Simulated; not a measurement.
Th, configuration [Rn] 7s2 7p2 (not the ground configuration). Method: scalar-relativistic Kohn-Sham, PBE, spin-polarised, spherical densities, finite nucleus; open shells are filled with parallel spins first (spin-orbit coupling, left out, can overturn this in heavy ions); Fermi nuclear charge, rms radius 5.7848 fm; computed with a radial shooting solver on a logarithmic mesh with Libxc functionals.

Local quantities along the radius. ELF = 1/(1 + alpha^2) is the electron localisation function; alpha = (tau - tau_W)/tau_unif compares the Pauli kinetic energy density with that of the uniform gas (summed over spins); s = |grad rho|/(2 (3 pi^2)^(1/3) rho^(4/3)) is the reduced gradient; 4 pi r^2 rho is in e/bohr. tau is taken from the large components.

| r (bohr) | ELF | alpha | s | 4 pi r^2 rho |
|---|---|---|---|---|
| 0.0006567 | 1.000 | 0.01858 | 1.159 | 11.05 |
| 0.0009117 | 1.000 | 0.02062 | 0.9725 | 17.36 |
| 0.001266 | 0.999 | 0.02374 | 0.8347 | 26.75 |
| 0.001757 | 0.999 | 0.02867 | 0.7379 | 40.14 |
| 0.002419 | 0.999 | 0.03661 | 0.6771 | 57.63 |
| 0.003359 | 0.997 | 0.05099 | 0.6454 | 79.58 |
| 0.004662 | 0.994 | 0.07898 | 0.6428 | 102.9 |
| 0.006472 | 0.981 | 0.1400 | 0.6687 | 121.8 |
| 0.008913 | 0.926 | 0.2835 | 0.7149 | 129.1 |
| 0.01237 | 0.703 | 0.6502 | 0.7423 | 122.9 |
| 0.01718 | 0.383 | 1.270 | 0.6236 | 113.8 |
| 0.02384 | 0.385 | 1.264 | 0.3587 | 124.6 |
| 0.0331 | 0.654 | 0.7276 | 0.2880 | 158.8 |
| 0.04558 | 0.734 | 0.6015 | 0.3996 | 175.3 |
| 0.06328 | 0.471 | 1.060 | 0.4673 | 149.4 |
| 0.08784 | 0.400 | 1.226 | 0.2401 | 143.6 |
| 0.1219 | 0.694 | 0.6643 | 0.2757 | 168.3 |
| 0.1679 | 0.511 | 0.9785 | 0.4668 | 128.4 |
| 0.2331 | 0.367 | 1.315 | 0.1875 | 103.2 |
| 0.3236 | 0.715 | 0.6318 | 0.2815 | 117.6 |
| 0.4492 | 0.471 | 1.061 | 0.5484 | 66.54 |
| 0.6186 | 0.416 | 1.185 | 0.3444 | 38.56 |
| 0.8588 | 0.635 | 0.7586 | 0.4916 | 28.15 |
| 1.192 | 0.369 | 1.309 | 0.6041 | 13.57 |
| 1.655 | 0.613 | 0.7938 | 0.6177 | 7.795 |
| 2.279 | 0.378 | 1.283 | 1.023 | 3.298 |
| 3.164 | 0.213 | 1.923 | 0.6866 | 1.470 |
| 4.392 | 0.782 | 0.5279 | 0.8023 | 1.082 |
| 6.097 | 0.679 | 0.6869 | 1.754 | 0.4139 |
| 8.396 | 0.224 | 1.859 | 4.021 | 0.06826 |
| 11.66 | 0.011 | 9.271 | 12.86 | 0.004149 |

On this mesh the ELF has minima near r = 0.020, 0.074, 0.20, 0.53, 1.2, 2.7 bohr, which separate the shells, and maxima near 0.046 (0.73), 0.12 (0.69), 0.32 (0.71), 0.86 (0.63), 1.9 (0.62), 5.2 (0.79).

Time and hardware: the run behind this took 0.31 s on one thread of Arm Neoverse V2. The host was shared with other jobs.
